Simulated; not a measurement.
Values are calculated unless marked as measured or tabulated.
The nobelium ion No87+, configuration [Ne] 3s2 3p3.

Level of theory: scalar-relativistic Kohn-Sham, BLYP, spin-polarised, spherical densities, finite nucleus; open shells are filled with parallel spins first (spin-orbit coupling, left out, can overturn this in heavy ions); Fermi nuclear charge, rms radius 5.9 fm (estimated from 0.836 A^(1/3) + 0.57 fm) (a radial shooting solver on a logarithmic mesh with Libxc functionals).

Energy parts (eV):
part                       energy
total                  -701246.69
kinetic                 924416.19
electron-nucleus      -1668293.73
Hartree                  49524.11
exchange-correlation     -6893.26

Orbitals (lengths in bohr, moments of r in powers of bohr; <r^-3> diverges for s and p1/2):
orbital,occ.,eigenvalue (eV),<r^-3>,<r^2>
1s up,1,-158773.8,-,0.0001925
1s down,1,-158756.1,-,0.0001925
2s up,1,-37714.62,-,0.002787
2s down,1,-37701.61,-,0.002786
2p up,3,-31773.60,76430,0.002633
2p down,3,-31755.84,76400,0.002632
3s up,1,-15064.59,-,0.01619
3s down,1,-15010.07,-,0.01621
3p up,3,-13369.66,22650,0.01746
3p down,0,-13315.81,22630,0.01749

The highest occupied level is 3p up at -13369.7 eV. Spin moment in Bohr magnetons: 3. The density falls to 0.001 e/bohr^3 at r = 0.40 bohr. The spin density at the nucleus is -963 e/bohr^3 (1s -1228, 2s 266, 3s -2).

Timing: the run behind this took 0.14 s on one thread (processor not recorded).
